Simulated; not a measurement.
Program: an electronic-structure code. Geometries: PBE0-D4/def2-TZVP. ΔE: electronic, gas phase. CCSD(T)/CBS adds triple-zeta CCSD(T) − MP2 to the extrapolated MP2 energy (def2 sets, frozen cores). Functionals use def2-TZVPP.

Reaction (formal exchange of groups at the Al–Si bond): `[AlH2][SiH]([SiH3])[SiH3]` + `CC1(F)C=C1` → `C[C]1([AlH2])C=C1` + `F[SiH]([SiH3])[SiH3]`

| level | ΔE (kJ/mol) | difference from CCSD(T)/CBS |
| --- | --- | --- |
| PBE-D4 | -82.9 | 28.9 |
| r2SCAN-D4 | -93.4 | 18.4 |
| PBE0-D4 | -85.1 | 26.7 |
| ωB97M-V | -107.8 | 4.0 |
| PBE | -83.1 | 28.7 |
| HF/def2-TZVPP | -111.6 | 0.2 |
| MP2/def2-TZVPP | -120.2 | -8.4 |
| CCSD/def2-TZVPP | -108.2 | 3.6 |
| CCSD(T)/def2-TZVPP | -106.7 | 5.1 |
| MP2/def2-QZVPP | -124.3 | -12.5 |
| CCSD(T)/CBS | -111.8 | 0 |

Largest T1 diagnostic among the species: 0.014.

CCSD(T)/CBS has its own doubt, a few kJ/mol and more with outer-core shells, so smaller differences from it don't rank the levels.

Wall-clock times of runs on species here (10 to 13 atoms): PBE-D4/def2-TZVPP single point (4 runs), 2 to 3.6 s each; PBE0-D4/def2-TZVP vibrational analysis (2 runs), 1.8 to 3.4 min each. They ran on 2 to 4 threads of Arm Neoverse V1 or Arm Neoverse V2. The hosts were shared, and the program was a development build.
